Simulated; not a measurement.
Reactions of CH5NOSi, SMILES `OC=N[SiH3]`.

Gas-phase electronic energies from the program, PBE0-D4/def2-TZVP geometries. CBS: MP2 limit from def2 TZ/QZ plus the TZ coupled-cluster correction, frozen cores. This one scheme is used for every species. Double bonds are as drawn, so ΔE can hold a change between cis and trans. Functionals use def2-TZVPP. For Ga, Se outer-core shells are correlated without core-valence functions, which leaves a few kJ/mol of doubt a bond. Scalar relativity is left out up to krypton. Each species was taken in one conformer, which may not be the lowest.

```json
{"reaction": "`O/C=N/[SiH3]` + `NC(N)O` → `NC(N)(O)[SiH3]` + `N=CO`", "CCSD(T)/CBS(def2) (eV)": "0.81"}
{"reaction": "`O/C=N/[SiH3]` → `CO[Si]N`", "CCSD(T)/CBS(def2) (eV)": "?"}
{"reaction": "`O/C=N/[SiH3]` + `[GaH2][CH]1BO1` → `[SiH3]C1BO1` + `O/C=[N]/[GaH2]`", "CCSD(T)/CBS(def2) (eV)": "0.10"}
{"reaction": "`O/C=N/[SiH3]` → `OC1N[SiH2]1`", "CCSD(T)/CBS(def2) (eV)": "1.45"}
{"reaction": "`O/C=N/[SiH3]` → `N=C[SiH2]O`", "CCSD(T)/CBS(def2) (eV)": "?"}
{"reaction": "`O/C=N/[SiH3]` + `CSC(C)C` → `CC(C)S[SiH3]` + `C/N=C/O`", "CCSD(T)/CBS(def2) (eV)": "0.10"}
{"reaction": "`O/C=N/[SiH3]` + `[NH2][AlH][SeH]` → `[SiH3][NH][AlH][SeH]` + `N=CO`", "CCSD(T)/CBS(def2) (eV)": "-0.09"}
{"reaction": "`O/C=N/[SiH3]` + NH₃ → `N/C=N/[SiH3]` + H₂O", "CCSD(T)/CBS(def2) (eV)": "-0.08"}
{"reaction": "`O/C=N/[SiH3]` → `N=CO` + `[SiH2]`", "CCSD(T)/CBS(def2) (eV)": "2.93"}
{"reaction": "`O/C=N/[SiH3]` + H₂S → `[SiH3]/N=C\\S` + H₂O", "CCSD(T)/CBS(def2) (eV)": "?"}
```

Fill in the missing values. (An estimate is asked.)

The program gave: `O/C=N/[SiH3]` → `CO[Si]N`: -0.97 eV; `O/C=N/[SiH3]` → `N=C[SiH2]O`: -0.46 eV; `O/C=N/[SiH3]` + H₂S → `[SiH3]/N=C\S` + H₂O: +0.23 eV.

Largest T1 diagnostic: 0.016, for `[GaH2][CH]1BO1`.

Wall times of runs on species here (3 to 15 atoms): PBE0-D4/def2-TZVPP single point (21 runs), 0.2 to 4.2 s each on 2 to 4 threads, plus one NVIDIA H100 GPU for one of the runs; PBE0-D4/def2-TZVP vibrational analysis (18 runs), 0.8 s to 4.4 min each on 2 to 4 threads. They ran on various AMD EPYC, Arm Neoverse and Intel Xeon processors (where recorded). Some hosts and some GPUs were shared, and the program was a development build.
